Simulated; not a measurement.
Gas-phase electronic energies from the program, PBE0-D4/def2-TZVP geometries. CCSD(T)/CBS adds triple-zeta CCSD(T) − MP2 to the extrapolated MP2 energy (def2 sets, frozen cores). DFT in def2-TZVPP. For Ge outer-core shells are correlated without core-valence functions, which leaves a few kJ/mol of doubt a bond. Scalar relativity is left out up to krypton. One conformer a species, not always the lowest.

`[BH2][GeH2][CH3]` + `CB(C)OC=O` → `[CH3][GeH2][O]C=O` + `BB(C)C`  (redistribution)

Problem. Is it downhill or uphill in electronic energy at CCSD(T)/CBS, and by how much? (Best estimate.)

Solution. The program gave: Uphill: ΔE = +67.4 kJ/mol.

Problem. What do these levels give: LDA (SPW92), revPBE-D4, ωB97X-V, PBE, HF/def2-TZVPP, MP2/CBS(def2)? (Estimate.)

Solution. The program gave: LDA (SPW92) 66.6, revPBE-D4 55.2, ωB97X-V 60.1, PBE 58.9, HF/def2-TZVPP 65.6, MP2/CBS(def2) 65.0 kJ/mol.

Largest T1 diagnostic among the species: 0.014.

Leaving LDA and LC-ωPBE aside and taking each functional with its dispersion term where it has one, the values, not all of them listed here, spread over 9.3 kJ/mol, from revPBE-D4 to PBE-QIDH. LDA lies +7.7 kJ/mol from PBE without D4. From r2SCAN to r2SCAN0 (25 % exact exchange), in def2-TZVPP and without D4, ΔE moves by +4.7 kJ/mol. At CCSD(T), def2-SVP lies +7.8 kJ/mol from the extrapolated value and def2-TZVPP −0.8 kJ/mol.

Wall times of runs on species here (10 to 13 atoms): revPBE-D4/def2-TZVPP single point (4 runs), 2 to 2.5 s each; PBE0-D4/def2-TZVPP single point (4 runs), 2.6 to 3.9 s each; wB97X-V/def2-TZVPP single point (4 runs), 6 to 9.5 s each; CCSD(T)/def2-TZVPP single point (4 runs), 36 s to 6 min each. They ran on 2 to 4 threads of various Arm Neoverse and Intel Xeon processors. The hosts were shared, so the times are rough. The program was a development build.
